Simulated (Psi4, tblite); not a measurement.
Interaction energy of CHF3 ··· C3H9Al (SMILES FC(F)F and [CH3][Al]([CH3])[CH3]). Monomers: optimised at B3LYP-D3(BJ) (def2-TZVP and def2-SVP), held rigid. Orientation: lowest of the rigid-body minima from ten starts at GFN2-xTB. The monomers approach along the line of their centres of mass (distance R); nothing else relaxes. The table gives interaction energies.

```
R / Å      A      B
-----  -----  -----
2.81    3.49  16.72
2.95   -1.04   9.58
3.21   -4.64   2.71
3.38   -5.12   0.69
3.57   -4.84  -0.40
3.78   -4.13  -0.85
4.08   -3.09  -0.90
4.37   -2.26  -0.72
4.90   -1.24  -0.39
5.59   -0.58  -0.15
6.55   -0.23  -0.03
7.89   -0.08   0.00
```

Energies in kcal/mol.

**Question.** Match the curves with the methods GFN2-xTB run with tblite 0.5.0; SAPT0/jun-cc-pVDZ, frozen core (Psi4).

**Answer.** A is GFN2-xTB; B is SAPT0/jun-cc-pVDZ.
